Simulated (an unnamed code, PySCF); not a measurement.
System: MgCl2, net charge 0, singlet state. SMILES: [Mg]([Cl])[Cl]
Geometry: optimised at B3LYP-D3(BJ)/def2-TZVP (unnamed code).

Quantity: vertical electron affinity (to the doublet state of charge -1; a negative value means that the extra electron is unbound and the number depends on the basis; each state is the SCF solution reached for its spin), in eV. Frozen core in correlated methods unless marked; unrestricted references for open shells; no spin-orbit coupling. No relativistic terms. Anions need diffuse functions: plain sets have none, and the def2-D sets add few, on some elements no p functions. 

| level | program | vertical electron affinity (eV) |
|---|---|---|
| HF/def2-TZVPPD | unnamed code | … |
| PBE/def2-TZVPD | unnamed code | 0.56 |
| M06-2X/def2-TZVPD | PySCF | … |
| wB97M-V/def2-TZVPD | unnamed code | … |
| wB97X/def2-TZVPD | unnamed code | 0.18 |
| MP2/def2-SVPD | unnamed code | 0.27 |
| SCS-MP2/def2-SVPD | unnamed code | 0.19 |
| SCS-MP2/def2-TZVPPD | unnamed code | 0.20 |
| CCSD/def2-SVPD | unnamed code | 0.27 |

### Question
Some entries are withheld; supply them.

### Answer

- HF/def2-TZVPPD, vertical electron affinity (eV): -0.13
- M06-2X/def2-TZVPD, vertical electron affinity (eV): 0.64
- wB97M-V/def2-TZVPD, vertical electron affinity (eV): 0.33
